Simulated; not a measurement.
Consider the redistribution: `O[SiH2][SiH](F)S` + `C=C(F)BC` → `F[SiH]([SiH3])S` + `CB/C(F)=C\O`.

Gas-phase electronic energies from the program, PBE0-D4/def2-TZVP geometries. CBS: MP2 limit from def2 TZ/QZ plus the TZ coupled-cluster correction, frozen cores. Functionals use def2-TZVPP. Each species was taken in one conformer, which may not be the lowest.

```csv
level,ΔE (eV)
ωB97M-V,1.46
PBE,1.25
HF/def2-QZVPP,1.61
MP2/CBS(def2),1.63
```

(1) What does CCSD(T)/CBS give? (Estimate.)

Largest T1 diagnostic among the species: 0.013.

Answers

(1) Computed: +1.56 eV. The listed levels differ from it by -0.10, -0.31, 0.05, 0.07 eV.

From PBE to PBE0 (25 % exact exchange), in def2-TZVPP and without D4, ΔE moves by +0.09 eV.

CCSD(T)/CBS has its own doubt, a few kJ/mol and more with outer-core shells, so smaller differences from it don't rank the levels.

Wall-clock times of runs on species here: CCSD(T)/def2-TZVPP single point (4 runs), 29 s to 3.2 min each. They ran on 2 to 4 threads of various Arm Neoverse and Intel Xeon processors. Shared hosts; development build.
